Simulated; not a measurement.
Total energies of `Cc1cc(-c2sc(-c3sc(N(C)C)cc3C)cc2C)sc1C#N` from the program at PBE-D4/def2-TZVP, gas phase (1 Eh = 27.2114 eV = 2625.5 kJ/mol). The reference geometry is relaxed at r2SCAN-D4/def2-SVP.

```csv
state,geometry,energy (Eh)
charge 0 singlet,reference,-1999.67848
charge 1 doublet,reference,-1999.45502
charge -1 doublet,reference,-1999.71106
charge -1 doublet,relaxed at r2SCAN-D4/def2-SVP,-1999.71631
free C atom (triplet),–,-37.79597
free S atom (triplet),–,-397.93833
free N atom (quartet),–,-54.53214
free H atom (doublet),–,-0.49962
```

Single mean-field runs in def2-TZVP are fitted with def2-universal-jkfit.

(1) Work out the vertical ionisation energy to the doublet.

(2) Work out the vertical electron affinity, to the doublet.

(3) Give the fundamental gap IE − EA, the Mulliken electronegativity (IE + EA)/2 and the hardness (IE − EA)/2.

(4) How much does the charge -1 doublet relax, and what is the adiabatic electron affinity?

(5) What is the binding energy per atom against free atoms?

(1) E(charge 1 doublet) − E(charge 0 singlet) = -1999.45502 − (-1999.67848) = 0.22346 Eh = 6.08 eV. For comparison, −ε of the highest occupied level is 4.34 eV at this level, 1.74 eV less.

(2) E(charge 0 singlet) − E(charge -1 doublet) = -1999.67848 − (-1999.71106) = 0.03258 Eh = 0.89 eV. The basis lacks diffuse functions, which makes affinities too small.

(3) From the values in Eh: IE − EA = 0.22346 − 0.03258 = 0.19088 Eh = 5.19 eV; (IE + EA)/2 = 3.48 eV; (IE − EA)/2 = 2.60 eV. The HOMO–LUMO gap of the same run is 1.82 eV, 3.37 eV smaller than the fundamental gap.

(4) Relaxation: -1999.71106 − (-1999.71631) = 0.00525 Eh = 0.14 eV. Adiabatic electron affinity: 0.03783 Eh = 1.03 eV, without zero-point energy. 

(5) Atoms: 18 × (-37.79597) + 3 × (-397.93833) + 2 × (-54.53214) + 18 × (-0.49962) = -1992.19989 Eh. Binding: -1992.19989 − (-1999.67848) = 7.47859 Eh = 203.50 eV, or 4.96 eV for each of 41 atoms (no zero-point energy, no counterpoise term).

At PBE-D4/def2-TZVP the highest occupied level of the charge -1 doublet lies above zero (up to 0.84 eV). By energy differences its removal costs 0.89 eV (vertical, to the charge 0 singlet, at PBE-D4/def2-TZVP); self-interaction error and the lack of diffuse functions both raise the level. At PBE-D4/def2-TZVP the highest occupied level of the relaxed charge -1 doublet lies above zero (up to 0.52 eV). By energy differences its removal costs 1.03 eV (each at its own geometry, to the charge 0 singlet, at PBE-D4/def2-TZVP); self-interaction error and the lack of diffuse functions both raise the level.

Cost: 4 timed runs behind this (PBE-D4/def2-TZVP single point; inputs of 41 atoms) needed 10 to 16 s of wall time each, on one NVIDIA H100 GPU, with 2 threads of AMD EPYC 7R13. Launch command: `dft run in.yaml --threads 2 --pin off --events-out ev --progress --plain --max-ram 32768MiB --backend cuda --devices 0, --max-vram 18GiB`. The hosts and some GPUs were shared, and the program was a development build.
